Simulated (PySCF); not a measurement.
A species of formula CH12OSSi5 has this rotational fingerprint, computed with PBE0/pcSseg-1 in PySCF (dipole) on a GFN2-xTB geometry, gas phase:

- Rotational constants: A = 775.0, B = 621.6, C = 405.3 MHz
- Dipole components: |μa| = 0.92 D, |μb| = 0.54 D, |μc| = 0.05 D
- Inertial defect: -218.19 u·Å²
- κ: 0.17

Question: Which structure is it? (One computed conformer of each.)
A. `[CH3:1][S:2][SiH2:3][Si:4]1([SiH3:5])[SiH2:6][O:7][SiH2:8]1` with C1–S2–Si3–Si4 178°, S2–Si3–Si4–Si5 7°
B. `[OH:1][Si@H:2]1[S:3][CH2:4][SiH2:5][Si:6]1([SiH3:7])[SiH3:8]` with H–O1–Si2–S3 38°, O1–Si2–S3–C4 150°, Si2–S3–C4–Si5 -55°, S3–C4–Si5–Si6 45°, C4–Si5–Si6–Si7 105°
C. `[CH3:1][S:2][Si@@H:3]1[SiH2:4][SiH2:5][Si@@H:6]1[O:7][SiH3:8]` with C1–S2–Si3–Si4 -67°, Si5–Si6–O7–Si8 -59°

Answer: C. It is CS[Si@@H]1[SiH2][SiH2][Si@@H]1O[SiH3], an asymmetric top, point group C1. The candidates at the same level (rigid rotor, commonest isotopes):

| SMILES | A (MHz) | B (MHz) | C (MHz) | μa (D) | μb (D) | μc (D) | Δ (u·Å²) | point group | rotor |
| --- | --- | --- | --- | --- | --- | --- | --- | --- | --- |
| O[Si@H]1SC[SiH2][Si]1([SiH3])[SiH3] | 821.6 | 564.5 | 488.5 | 0.05 | 0.33 | 0.36 | -475.87 | C1 | asymmetric top |
| CS[Si@@H]1[SiH2][SiH2][Si@@H]1O[SiH3] | 775.0 | 621.6 | 405.3 | 0.92 | 0.54 | 0.05 | -218.19 | C1 | asymmetric top |
| CS[SiH2][Si]1([SiH3])[SiH2]O[SiH2]1 | 1124 | 404.0 | 354.4 | 1.37 | 0.63 | 0.13 | -274.90 | C1 | asymmetric top |

`CS[SiH2][Si]1([SiH3])[SiH2]O[SiH2]1` has A 45 % too high; `O[Si@H]1SC[SiH2][Si]1([SiH3])[SiH3]` has C 21 % too high. No structure here is proved a minimum.

Run times: 3 timed runs behind this (PBE0/pcSseg-1 NMR shielding; inputs of 20 atoms) took 1.7 to 2.2 min of wall time each, on one thread of Arm Neoverse N1. The hosts were shared with other jobs.
